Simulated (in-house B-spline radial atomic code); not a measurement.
How G0W0 and RPA depend on the start: the meitnerium ion Mt²⁺

Configuration [Rn] 5f14 6d5 7s2, highest spin. Computed with a B-spline radial code for spherical atoms: all electrons, scalar-relativistic (spin-free one-electron X2C), finite nucleus, each spin shell either full or empty, empty states to l = 9 with an (l + 1/2)⁻⁴ tail; G0W0 by contour deformation at full frequency.

The configuration is carried over from the isoelectronic series.

Without the two-electron picture change, the correlation of inner shells comes somewhat too large for so heavy an element.

| start | mean-field 7s down (eV) | G0W0 (eV) | QP weight | RPA correlation (Eh) |
| --- | --- | --- | --- | --- |
| Hartree-Fock | -25.842 | ? | ? | ? |
| LDA VWN5 | -24.541 | -28.452 | 0.912 | -10.478 |
| PBE | -23.968 | -28.381 | 0.917 | -10.471 |
| PBE0 | -24.753 | -28.287 | 0.935 | -10.293 |
| r2SCAN | -23.988 | -28.315 | 0.923 | -10.352 |
| HSE06 | -24.480 | -28.343 | 0.928 | -10.307 |
| B3LYP (VWN-RPA) | -25.014 | ? | ? | ? |
| SCAN | -24.273 | -28.406 | 0.922 | -10.402 |
| TPSS | -23.767 | -28.345 | 0.920 | -10.452 |
| BHandHLYP | -25.780 | -28.198 | 0.949 | -10.143 |
| CAM-B3LYP | -26.477 | -28.282 | 0.950 | -10.264 |
| LC-wPBE | -27.358 | -28.122 | 0.960 | -10.278 |
| wB97X | -27.703 | -28.152 | 0.959 | -10.238 |
| PBEsol | -24.024 | -28.376 | 0.918 | -10.475 |
| BLYP | -24.223 | -28.480 | 0.913 | -10.468 |
| r2SCAN0 | -24.830 | -28.206 | 0.941 | -10.219 |
| LDA exchange-only | -22.774 | -28.451 | 0.922 | -10.47 |

**Question.** What G0W0 level, weight and RPA correlation energy follow from the B3LYP (VWN-RPA) start?

**Answer.** G0W0 level -28.400 eV, weight 0.930, RPA correlation -10.327 hartree.

**Question.** What G0W0 level, weight and RPA correlation energy follow from the Hartree-Fock start?

**Answer.** G0W0 level -27.862 eV, weight 0.965, RPA correlation -9.8644 hartree.

**Question.** How much of the dependence on the start does G0W0 remove?

**Answer.** The mean-field levels span 4.93 eV and the G0W0 levels 0.618 eV.

Run times: 16 timed runs behind this needed 40 to 53 s of wall time each (median 49 s), on one thread (processor not recorded).
